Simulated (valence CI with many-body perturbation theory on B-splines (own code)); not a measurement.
The numbers below are computed, except where a source is named.
# Pa77+: magnetic and hyperfine properties of the levels

Level of theory: configuration interaction combined with many-body perturbation theory (CI+MBPT): four valence electrons over a frozen Dirac-Fock core [Ne], a basis of 11 s, 11 p, 9 d, 7 f, 5 g, 2 h, 1 i functions for each j, with the one-electron correlation potential Σ1, the two-electron term Σ2, the three-electron term Σ3, Breit, model QED; selected CI, second order for the rest (own B-spline code, finite nucleus).

No measured spectrum was set against this ion. As an estimate, large intervals hold to a few tenths of a per cent, small ones and those within an open d or f shell to about a per cent.

A/g_I is the dipole constant over the nuclear g factor μ/I (μ in nuclear magnetons, uniformly magnetised nucleus), B/Q the quadrupole constant per barn. Both hold the static response of the core; the bare values leave it out. Large factors of s and p1/2 electrons are usually good to 5 to 10 %; those of open d and f shells near neutrality can be off by tens of per cent, and small factors of p3/2, d and f electrons come from cancelling terms and can be off by a factor of two or in sign, in half-filled shells by more. B is blank for J = 1/2, where it vanishes, and for nearly pure S terms. Energies count from the lowest level. Levels with J = 0 are left out.

Levels are named by their leading jj configuration (3d3/2^4 stands for four electrons in 3d with j = 3/2), which in mixed levels can hold well under half, so a name can repeat and another be missing. Letters in brackets count levels of one name in rising energy.

```tsv
Level	E (eV)	g	A/g_I (MHz)	A/g_I bare	B/Q (MHz/b)	B/Q bare
(3s^2 3p1/2 3p3/2) J=1	973.9	1.482	-938000	-918000	475000	470000
(3s^2 3p1/2 3p3/2) J=2	985.3	1.147	1830000	1810000	912000	902000
(3s 3p1/2^2 3p3/2) J=2	1214.2	1.488	4450000	4380000	907000	898000
(3s 3p1/2^2 3p3/2) J=1	1245.6	1.040	-3040000	-2970000	424000	420000
(3s^2 3p1/2 3d3/2) J=2	1260.0	0.749	1710000	1690000	198000	202000
(3s^2 3p1/2 3d3/2) J=1	1324.2	0.897	-1810000	-1770000	187000	187000
(3s^2 3p1/2 3d5/2) J=2	1497.6	1.272	-830000	-809000	146000	148000
(3s^2 3p1/2 3d5/2) J=3	1500.4	1.092	1080000	1060000	161000	164000
(3s 3p1/2^2 3d3/2) J=1	1506.4	0.458	-3890000	-3810000	84300	86300
(3s 3p1/2^2 3d3/2) J=2	1516.5	1.098	4350000	4280000	165000	169000
(3s 3p1/2^2 3d5/2) J=3	1738.0	1.324	2870000	2830000	155000	159000
(3s 3p1/2^2 3d5/2) J=2	1756.6	1.031	-2670000	-2610000	127000	130000
(3s^2 3p3/2^2) J=2	1969.5	1.308	456000	453000	37500	37100
(3s 3p1/2 3p3/2^2) J=2 [a]	2173.0	1.517	2620000	2580000	105000	104000
(3s 3p1/2 3p3/2^2) J=3	2198.7	1.302	3930000	3870000	40500	40200
(3s 3p1/2 3p3/2^2) J=2 [b]	2227.7	1.092	566000	564000	-17000	-16600
(3s 3p1/2 3p3/2^2) J=1 [a]	2230.9	1.247	2510000	2480000	-611000	-605000
(3s 3p1/2 3p3/2^2) J=1 [b]	2248.3	1.319	3490000	3430000	540000	534000
(3s^2 3p3/2 3d3/2) J=3	2283.0	1.063	479000	479000	1070000	1060000
(3s^2 3p3/2 3d3/2) J=1	2295.0	1.119	622000	620000	-483000	-479000
(3s^2 3p3/2 3d3/2) J=2	2296.4	1.049	-127000	-116000	-54600	-54000
(3s 3p1/2 3p3/2 3d3/2) J=2 [a]	2443.5	1.107	1030000	1020000	-54000	-53400
(3s 3p1/2 3p3/2 3d3/2) J=1 [a]	2453.1	1.097	1460000	1450000	-429000	-427000
(3s 3p1/2 3p3/2 3d3/2) J=3 [a]	2460.7	1.108	2520000	2480000	369000	367000
(3s^2 3p3/2 3d5/2) J=4	2463.2	1.230	228000	231000	1150000	1140000
(3s^2 3p3/2 3d5/2) J=2	2477.2	1.206	140000	144000	-617000	-609000
(3p1/2^2 3p3/2^2) J=2	2477.7	1.229	1850000	1830000	-52800	-53500
(3s 3p1/2 3p3/2 3d3/2) J=4	2483.7	1.129	3080000	3040000	1000000	997000
(3s 3p1/2 3p3/2 3d3/2) J=2 [b]	2500.4	0.904	2050000	2020000	-335000	-331000
(3s^2 3p3/2 3d5/2) J=3	2502.8	1.205	244000	246000	-76800	-72900
(3s 3p1/2 3p3/2 3d3/2) J=3 [b]	2511.7	1.181	2370000	2340000	780000	774000
(3s^2 3p3/2 3d5/2) J=1	2517.4	1.068	-89300	-80000	153000	153000
(3s 3p1/2 3p3/2 3d3/2) J=1 [b]	2517.9	1.559	6390000	6280000	333000	331000
(3s 3p1/2 3p3/2 3d3/2) J=3 [c]	2522.0	0.988	685000	682000	801000	797000
```

Problem. Take the isotope of mass number 231, with I = 3/2, μ = 1.99 μN and Q = -1.72 b. What is the hyperfine structure of (3s^2 3p1/2 3d5/2) J=2?

Solution. From the table A = -1100000 MHz, B = -251000 MHz. Shifts from the centre of gravity in MHz: F = 1/2: 4730000, F = 3/2: 3300000, F = 5/2: 707000, F = 7/2: -3360000.

Cost: the calculation behind this needed 3.7 min (wall time) on one thread of Arm Neoverse V1. The host was shared with other jobs.
